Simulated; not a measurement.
CH$_{5}$B$_{2}$Cl (`BB(C)Cl`). Charge 0, multiplicity 1. The structure was optimised at the PBE0-D4/def2-TZVP level.

```xyz
9

B    -1.563    0.471    0.073
B    -0.050    0.016   -0.431
C     1.205   -0.426    0.373
Cl    0.074    0.136   -2.201
H    -2.461   -0.320    0.141
H    -1.828    1.610    0.332
H     1.817   -1.152   -0.166
H     1.829    0.469    0.507
H     0.977   -0.804    1.372
```

What is the dipole moment at ωB97M-V/def2-TZVPP? (Best estimate.)

The program gave: 1.43 D, with components (0.57, -0.21, 1.30) D in this frame, pointing from negative to positive charge.

And with PBE, r2SCAN, B3LYP? (Estimate.)

The program gave: PBE 1.33 D, r2SCAN 1.44 D, B3LYP 1.41 D.

Give the Mulliken charges with ωB97M-V, r2SCAN, PBE in def2-TZVPP. (An estimate is asked.)

The program gave:
```tsv
atom	ωB97M-V	r2SCAN	PBE
B1	-0.22	-0.09	-0.15
B2	0.12	0.20	0.18
C3	-0.31	-0.22	-0.30
Cl4	-0.13	-0.16	-0.13
H5	0.09	0.02	0.04
H6	0.09	0.02	0.04
H7	0.12	0.07	0.11
H8	0.12	0.08	0.12
H9	0.11	0.07	0.11
```

B3LYP here is the variant with VWN-RPA as its local correlation; programs differ in this.

Wall-clock times of runs on this molecule (9 atoms): PBE0-D4/def2-TZVPP single point, 3.3 s; B97M-V/def2-TZVPP single point, 10 s; PBE0-D4/def2-TZVP relaxation, 60 s; PBE0-D4/def2-TZVP vibrational analysis, 2.2 min. They ran on 2 threads of Arm Neoverse V1. The hosts were shared with other jobs. The program was a development build.
